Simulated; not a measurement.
Computed with an electronic-structure code on PBE0-D4/def2-TZVP structures; ΔE is electronic, products minus reactants. CCSD(T)/CBS adds triple-zeta CCSD(T) − MP2 to the extrapolated MP2 energy (def2 sets, frozen cores). DFT in def2-TZVPP. Elements past krypton have def2 core potentials. For Te outer-core shells are correlated without core-valence functions, which leaves a few kJ/mol of doubt a bond. Each species was taken in one conformer, which may not be the lowest.

Reaction (formal exchange of groups at the Si–Te bond): `B[Te][SiH2]N` + `C=C(C)F` → `C=C(F)[SiH2]N` + `B[Te]C`

`B[Te][SiH2]N`:

Z-matrix (Å, degrees):
```
Si
Te 1 2.540
N 1 1.710 2 116.2
H 1 1.483 2 106.3 3 120.9
H 1 1.483 2 106.5 3 -120.9
B 2 2.101 1 97.1 3 1.6
H 3 1.008 1 118.9 2 -69.9
H 3 1.008 1 119.0 2 69.3
H 6 1.192 2 120.8 1 -0.0
H 6 1.192 2 116.8 1 -180.0
```

`C=C(C)F`:

Cartesian coordinates in Å:
```
C -1.099 0.616 -0.635
C 0.117 0.442 -0.148
C 0.677 -0.740 0.545
F 1.023 1.433 -0.262
H -1.375 1.542 -1.122
H -1.833 -0.172 -0.549
H 1.543 -1.125 -0.001
H 1.016 -0.466 1.547
H -0.070 -1.529 0.626
```

`C=C(F)[SiH2]N`:

Cartesian coordinates in Å:
```
C -0.817 0.372 -1.858
C -0.102 -0.315 -0.980
F 0.119 -1.634 -1.208
Si 0.666 0.349 0.604
N 0.146 -0.409 2.048
H -1.003 1.424 -1.684
H -1.221 -0.086 -2.755
H 2.134 0.150 0.526
H 0.303 1.789 0.618
H 0.599 -1.251 2.363
H -0.822 -0.389 2.325
```

`B[Te]C`:

Cartesian coordinates in Å:
```
B -1.154 1.343 -0.310
Te 0.762 1.067 0.468
C 0.919 -1.059 0.248
H -1.774 0.402 -0.701
H -1.576 2.457 -0.340
H 1.760 -1.286 -0.403
H -0.009 -1.417 -0.191
H 1.072 -1.506 1.228
```

(1) Is it downhill or uphill in electronic energy at CCSD(T)/CBS, and by how much? (Estimate.)

(2) What do these levels give: PBE-D4, B2PLYP, r2SCAN, PBE0, MP2/def2-TZVPP, HF/CBS(def2)? (Estimate.)

Largest T1 diagnostic among the species: 0.015.

## Answers

(1) Computed: Uphill: ΔE = +70.3 kJ/mol.

(2) The program gave: PBE-D4 77.9, B2PLYP 71.5, r2SCAN 78.7, PBE0 81.1, MP2/def2-TZVPP 75.7, HF/CBS(def2) 76.2 kJ/mol.

From PBE to PBE0 (25 % exact exchange), in def2-TZVPP and without D4, ΔE moves by +4.7 kJ/mol.

Wall times of runs on species here (8 to 11 atoms): PBE0-D4/def2-TZVPP single point (4 runs), 1.4 to 2.8 s each; PBE-D4/def2-TZVPP single point (4 runs), 1.3 to 2.7 s each; PBE0-D4/def2-TZVP relaxation (4 runs), 11 to 27 s each; PBE0-D4/def2-TZVP vibrational analysis (3 runs), 53 s to 2.3 min each; CCSD(T)/def2-TZVPP single point (4 runs), 27 s to 2.7 min each. They ran on 2 to 4 threads of Arm Neoverse V1 or Intel Xeon 6975P-C. The hosts were shared, so the times are rough. The program was a development build.
